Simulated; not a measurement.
Values are calculated unless marked as measured or tabulated.
The ruthenium ion Ru+, 43 electrons, occupied as [Kr] 4d7. Level of theory: Dirac Kohn-Sham, LDA (Slater exchange, VWN5 correlation), spin-unpolarised, spherical densities, finite nucleus; open shells fill j = l - 1/2 first; Fermi nuclear charge, rms radius 4.4809 fm (a radial shooting solver on a logarithmic mesh with Libxc functionals).

Spin-orbit splittings of the eigenvalues, e(l+1/2) - e(l-1/2), with zeta = 2 splitting/(2l+1) and mean radii in bohr:

shell	occ.	splitting (eV)	zeta (eV)	<r> j=l-1/2	<r> j=l+1/2
2p	6	130.7	87.14	0.1237	0.1285
3p	6	22.19	14.79	0.3962	0.4069
3d	10	4.328	1.731	0.3824	0.3859
4p	6	3.426	2.284	1.107	1.139
4d	7	0.3342	0.1337	1.634	1.656
4f	0	3.115e-06	8.900e-07	16.24	16.24
5p	0	0.2335	0.1557	3.779	3.880
5d	0	0.01383	0.005534	7.667	7.728

Timing: the run behind this took 0.15 s of wall time on one thread (processor not recorded).
